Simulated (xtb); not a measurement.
C₇H₁₁Pt, doublet, from a rough starting geometry (GFN-xTB shapes and energies of metal compounds can be far from the true ones) (the multiplicity is a formal guess); xtb with GFN2-xTB.

Input for xtb:
```
$ xtb mol.xyz --gfn 2 --uhf 1 --opt vtight --json

# file mol.xyz
19

Pt     0.20669798     0.28354076     0.07991391
C     -0.00634096    -2.01416408     0.15091025
C     -0.50176120    -1.59330391    -1.08482647
C     -1.62807163    -0.76599862    -0.96515201
C     -1.96784329    -0.58143912     0.45491258
C     -0.95438329    -1.44802060     1.17652993
H      0.73781779    -2.71133572     0.33055417
H     -0.14014175    -1.98284034    -1.95004522
H     -2.25939140    -0.34055168    -1.73009113
H     -2.75459045    -0.07043243     0.86381738
H     -0.91124538    -1.58391904     2.19964544
C      2.08556965     0.66029006     0.73370558
H      2.22356423     0.01152577     1.64639484
H      2.34995527     1.68537894     1.04455336
H      2.77408274     0.42070592    -0.06890004
C      0.19415768     2.20971435    -0.64363551
H     -0.44371877     2.82924423     0.02369609
H     -0.27500295     2.17618561    -1.63478542
H      1.16213991     2.78521878    -0.66976333
```

Output, abridged:

```
   ID    Z sym.   atoms
    1   78 Pt     1
    2    6 C      2-6, 12, 16
    3    1 H      7-11, 13-15, 17-19

           -------------------------------------------------
          |                Calculation Setup                |
           -------------------------------------------------

molecular fragmentation (1/2 indicates fragments):
1111111111111112222
# atoms in fragment 1/2:    15     4
 fragment masses (1/2) :      275.21       15.03
CMA distance (Bohr)    :   4.680
constraining FC (au)   :  0.0500

           -------------------------------------------------
          |                 G F N 2 - x T B                 |
           -------------------------------------------------

          ...................................................
          :                      SETUP                      :
          :.................................................:
          :  # basis functions                  49          :
          :  # atomic orbitals                  48          :
          :  # shells                           28          :
          :  # electrons                        49          :
          :  max. iterations                   250          :
          :  Hamiltonian                  GFN2-xTB          :
          :  restarted?                      false          :
          :  GBSA solvation                  false          :
          :  PC potential                    false          :
          :  electronic temp.          300.0000000     K    :
          :  accuracy                    1.0000000          :
          :  -> integral cutoff          0.2500000E+02      :
          :  -> integral neglect         0.1000000E-07      :
          :  -> SCF convergence          0.1000000E-05 Eh   :
          :  -> wf. convergence          0.1000000E-03 e    :
          :  Broyden damping             0.4000000          :
          :  net charge                          0          :
          :  unpaired electrons                  1          :
          ...................................................

 iter      E             dE          RMSdq      gap      omega  full diag
   1    -25.1846651 -0.251847E+02  0.578E+00    2.87       0.0  T
   2    -25.3421990 -0.157534E+00  0.325E+00    3.08       1.0  T
   3    -25.3774910 -0.352920E-01  0.126E+00    3.24       1.0  T
   4    -25.3776232 -0.132220E-03  0.808E-01    3.40       1.0  T
   5    -25.3814035 -0.378026E-02  0.387E-01    3.35       1.0  T
[...]
 * total energy  :   -25.0687253 Eh     change       -0.3747990E-04 Eh
 * total energy  :   -25.0687429 Eh     change       -0.1764280E-04 Eh
 * total energy  :   -25.0687660 Eh     change       -0.2312473E-04 Eh
 * total energy  :   -25.0687757 Eh     change       -0.9667583E-05 Eh
 * total energy  :   -25.0687607 Eh     change        0.1502269E-04 Eh
 * total energy  :   -25.0687801 Eh     change       -0.1942066E-04 Eh
 * total energy  :   -25.0687825 Eh     change       -0.2383547E-05 Eh
 * total energy  :   -25.0687831 Eh     change       -0.6004525E-06 Eh
 * total energy  :   -25.0687836 Eh     change       -0.5338290E-06 Eh
 * total energy  :   -25.0687838 Eh     change       -0.2297705E-06 Eh
 * total energy  :   -25.0687840 Eh     change       -0.1085480E-06 Eh
 * total energy  :   -25.0687840 Eh     change       -0.8016805E-07 Eh
   *** GEOMETRY OPTIMIZATION CONVERGED AFTER 20 ITERATIONS ***
         :: total energy             -25.068784036066 Eh    ::
[...]
                             5 C    0.339     6 C    0.326     2 C    0.265
                             4 C    0.257
     2   6 C    3.988 --     6 C    1.343     3 C    1.253     7 H    0.959
                             1 Pt   0.265
     3   6 C    3.972 --     4 C    1.265     2 C    1.253     8 H    0.954
                             1 Pt   0.382
     4   6 C    3.988 --     5 C    1.335     3 C    1.265     9 H    0.959
                             1 Pt   0.257
     5   6 C    3.982 --     4 C    1.335     6 C    1.218    10 H    0.956
                             1 Pt   0.339
     6   6 C    3.984 --     2 C    1.343     5 C    1.218    11 H    0.956
                             1 Pt   0.326
     7   1 H    0.998 --     2 C    0.959
     8   1 H    0.998 --     3 C    0.954
     9   1 H    0.998 --     4 C    0.959
    10   1 H    0.998 --     5 C    0.956
    11   1 H    0.998 --     6 C    0.956
    12   6 C    3.984 --     1 Pt   1.000    14 H    0.946    13 H    0.928
                            15 H    0.925
    13   1 H    0.997 --    12 C    0.928
    14   1 H    0.997 --    12 C    0.946
    15   1 H    0.996 --    12 C    0.925
    16   6 C    3.983 --     1 Pt   0.999    19 H    0.953    18 H    0.926
                            17 H    0.919
    17   1 H    0.996 --    16 C    0.919
    18   1 H    0.997 --    16 C    0.926
    19   1 H    0.997 --    16 C    0.953
 ---------------------------------------------------------------------------

Topologies differ in total number of bonds
Writing topology from bond orders to xtbtopo.mol

molecular dipole:
                 x           y           z       tot (Debye)
 q only:        0.011       0.021      -0.000
   full:       -0.425      -0.512      -0.018       1.692
molecular quadrupole (traceless):
                xx          xy          yy          xz          yz          zz
 q only:        0.378       0.374       0.651       0.618      -0.365      -1.029
  q+dip:        0.113      -2.689      -1.067       0.473      -0.461       0.953
   full:        0.182      -1.287      -0.311       0.443      -0.326       0.130

optimized geometry written to: xtbopt.xyz

           -------------------------------------------------
          | TOTAL ENERGY              -25.068784036066 Eh   |
          | GRADIENT NORM               0.000087387965 Eh/α |
          | HOMO-LUMO GAP               3.344153948572 eV   |
           -------------------------------------------------

normal termination of xtb
```
